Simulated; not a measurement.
A set of 12 reactions (ligand exchange), with CCSD(T)/CBS values in kJ/mol:

```tsv
reaction	ΔE
`[NH2][AlH][SeH]` + NH₃ → `[NH2][AlH][NH2]` + H₂Se	37.3
`N[SiH]([AlH2])[SiH3]` + CH₃SH → `CS[SiH](N)[SiH3]` + `[AlH3]`	-74.2
`O[CH2][Al]([OH])[Cl]` + HBr → `[OH][Al]([Cl])[Br]` + CH₃OH	-176.4
`C[SiH2][Al]([CH3])[OH]` + `[OH][GeH3]` → `C[SiH2][O][GeH3]` + `[CH3][AlH][OH]`	-111.2
`[CH3][Al]([OH])[Se][GaH2]` + `O[SiH3]` → `[CH3][Al]([OH])[O][SiH3]` + `[GaH2][SeH]`	-4.3
`C=C[Si](O)(O)S` + `O[SiH3]` → `C=C[Si](O)(O)O[SiH3]` + H₂S	-69.8
`BNB(C)N` + CH₃SH → `CSB(C)N` + `BN`	7.6
`C[SiH2]CCCl` + H–F → `C[SiH2]F` + `CCCl`	-142.7
`[AlH2][CH2]C[TeH]` + `[OH][AlH2]` → `[AlH2][O][AlH2]` + `CC[TeH]`	-173.8
`[CH3][ZnH]` + `OC(F)F` → `FC(F)[O][ZnH]` + CH₄	-98.8
`F[SiH2]N[SiH3]` + `C[SiH2]N` → `C[SiH2]N[SiH2]F` + `N[SiH3]`	-2.5
`F[Si](F)(Br)[O][InH2]` + HCl → `F[Si](F)(Cl)Br` + `[OH][InH2]`	66.4
```

Computed with an electronic-structure code on PBE0-D4/def2-TZVP structures; ΔE is electronic, products minus reactants. CBS: MP2 limit from def2 TZ/QZ plus the TZ coupled-cluster correction, frozen cores. This one scheme is used for every species. Functionals use def2-TZVPP. B3LYP here is the variant with VWN-RPA as its local correlation; programs differ in this. def2 core potentials past Kr. For Br, Ga, Ge, In, Se, Te outer-core shells are correlated without core-valence functions, which leaves a few kJ/mol of doubt a bond. Scalar relativity is left out up to krypton. One conformer a species, not always the lowest. Close contacts that the SMILES don't draw, and that count in the energies: Ga···O 2.10 Å in `[CH3][Al]([OH])[Se][GaH2]`.

Give the mean, mean absolute and largest difference (level minus CCSD(T)/CBS, kJ/mol) for: PBE-D4, r2SCAN-D4, PBE0-D4, ωB97X-V, B2PLYP, r2SCAN, PBE0, B3LYP, MP2/def2-TZVPP, CCSD/def2-TZVPP, CCSD(T)/def2-TZVPP, SCS-MP2/def2-QZVPP, MP2/CBS(def2), CCSD/CBS(def2). (An estimate is asked.)

The program gave:
```csv
level,mean,mean absolute,largest
PBE-D4,6.8,11.5,27.8
r2SCAN-D4,-0.5,3.3,-7.5
PBE0-D4,5.1,7.6,18.4
ωB97X-V,-1.0,2.3,-5.7
B2PLYP,-3.5,4.6,-13.9
r2SCAN,-0.6,3.8,-8.6
PBE0,4.6,7.2,18.8
B3LYP,-3.2,7.0,-23.6
MP2/def2-TZVPP,-1.5,3.2,-9.1
CCSD/def2-TZVPP,-1.2,4.1,-7.1
CCSD(T)/def2-TZVPP,0.3,1.9,3.9
SCS-MP2/def2-QZVPP,-4.2,4.5,-12.0
MP2/CBS(def2),-1.8,4.6,-12.8
CCSD/CBS(def2),-1.5,2.8,-5.0
```

The largest T1 diagnostic in the set is 0.017, for `[OH][InH2]` (customary mark 0.02).

CCSD(T)/CBS is a level of theory with its own doubt, and the functionals carry their triple-zeta basis error, so these figures describe this set and don't rank the functionals.

Wall-clock times of runs on species here (2 to 15 atoms): PBE-D4/def2-TZVPP single point (46 runs), 0.2 to 9 s each on 2 to 4 threads, plus one NVIDIA H100 GPU for 4 of the runs; wB97X-V/def2-TZVPP single point (46 runs), 0.4 to 20 s each on 2 to 4 threads, plus one NVIDIA H100 GPU for 4 of the runs; CCSD(T)/def2-TZVPP single point (44 runs), 0.25 s to 11 min each on 2 to 4 threads, plus one NVIDIA H100 GPU for 7 of the runs; PBE0-D4/def2-TZVP vibrational analysis (38 runs), 1.2 s to 4.7 min each on 2 to 4 threads, plus one NVIDIA H100 GPU for 3 of the runs. They ran on various AMD EPYC, Arm Neoverse and Intel Xeon processors (where recorded). Some hosts and some GPUs were shared, and the program was a development build.
